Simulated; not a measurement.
All-electron atom: Bk in [Xe] 4f14 5d10 5f9 6s1.75 6p6 7s2 7p0.25 (fractional occupations, a model configuration).

All-electron calculation, scalar-relativistic Kohn-Sham, LDA (Slater exchange, Perdew-Zunger correlation), spin-polarised, spherical densities, finite nucleus; open shells are filled with parallel spins first (spin-orbit coupling, left out, can overturn this in heavy ions); Fermi nuclear charge, rms radius 5.82 fm (estimated from 0.836 A^(1/3) + 0.57 fm). Program: a radial shooting solver on a logarithmic mesh with Libxc functionals.

Energy parts (eV):
| part | energy |
|---|---|
| total | -871641.90 |
| kinetic | 1047861.35 |
| electron-nucleus | -2227870.66 |
| Hartree | 322096.58 |
| exchange-correlation | -13729.17 |

Orbitals (lengths in bohr, moments of r in powers of bohr; <r^-3> diverges for s and p1/2; r(max) is where P^2 peaks):
| orbital | occ. | eigenvalue (eV) | <r^-3> | r(max) | <r> |
|---|---|---|---|---|---|
| 1s up | 1 | -131964.2 | - | 0.007367 | 0.01261 |
| 1s down | 1 | -131964.2 | - | 0.007367 | 0.01261 |
| 2s up | 1 | -25191.56 | - | 0.04447 | 0.05288 |
| 2s down | 1 | -25191.51 | - | 0.04447 | 0.05288 |
| 2p up | 3 | -20537.70 | 59640 | 0.03858 | 0.05001 |
| 2p down | 3 | -20537.66 | 59640 | 0.03858 | 0.05000 |
| 3s up | 1 | -6468.430 | - | 0.1263 | 0.1366 |
| 3s down | 1 | -6467.836 | - | 0.1263 | 0.1366 |
| 3p up | 3 | -5192.286 | 14770 | 0.1304 | 0.1420 |
| 3p down | 3 | -5191.667 | 14770 | 0.1304 | 0.1420 |
| 3d up | 5 | -4169.786 | 1561 | 0.1068 | 0.1295 |
| 3d down | 5 | -4169.281 | 1561 | 0.1068 | 0.1295 |
| 4s up | 1 | -1697.858 | - | 0.2804 | 0.2941 |
| 4s down | 1 | -1697.410 | - | 0.2804 | 0.2941 |
| 4p up | 3 | -1281.669 | 3996 | 0.3023 | 0.3190 |
| 4p down | 3 | -1281.250 | 3996 | 0.3023 | 0.3190 |
| 4d up | 5 | -892.9583 | 388.9 | 0.3048 | 0.3300 |
| 4d down | 5 | -892.4983 | 388.9 | 0.3048 | 0.3300 |
| 4f up | 7 | -492.1610 | 88.89 | 0.2616 | 0.3215 |
| 4f down | 7 | -491.5293 | 88.90 | 0.2617 | 0.3214 |
| 5s up | 1 | -387.2144 | - | 0.5742 | 0.6013 |
| 5s down | 1 | -385.3302 | - | 0.5736 | 0.6004 |
| 5p up | 3 | -254.8950 | 1007 | 0.6409 | 0.6800 |
| 5p down | 3 | -252.5593 | 1013 | 0.6401 | 0.6788 |
| 5d up | 5 | -124.1600 | 81.33 | 0.7181 | 0.7899 |
| 5d down | 5 | -121.4420 | 81.89 | 0.7166 | 0.7885 |
| 5f up | 7 | -6.3687 | 8.990 | 0.8980 | 1.216 |
| 5f down | 2 | -3.7577 | 8.692 | 0.8975 | 1.265 |
| 6s up | 1 | -57.1491 | - | 1.209 | 1.323 |
| 6s down | 0.75 | -54.5823 | - | 1.212 | 1.332 |
| 6p up | 3 | -26.1064 | 154.8 | 1.462 | 1.667 |
| 6p down | 3 | -24.2371 | 147.6 | 1.474 | 1.694 |
| 6d up | 0 | -2.0332 | 3.790 | 2.278 | 3.290 |
| 6d down | 0 | -1.4869 | 3.036 | 2.411 | 3.593 |
| 7s up | 1 | -4.8182 | - | 3.202 | 3.797 |
| 7s down | 1 | -4.4912 | - | 3.272 | 3.884 |
| 7p up | 0.25 | -1.3445 | 8.188 | 4.832 | 5.913 |
| 7p down | 0 | -1.1833 | 7.689 | 4.961 | 6.103 |

The highest occupied level is 7p up at -1.345 eV. The configuration is held as typed, so some empty levels lie below it. The electron density at the nucleus is 1.05e+07 e/bohr^3 (large components only). Spin moment in Bohr magnetons: 5.5. Summed over all electrons, <r^2> = 98.43 bohr^2, which gives a Langevin (diamagnetic) susceptibility term of -78 x 10^-6 cm^3/mol. The density falls to 0.001 e/bohr^3 at r = 5.17 bohr.

The calculation behind this took 0.41 s of wall time on one thread (processor not recorded).
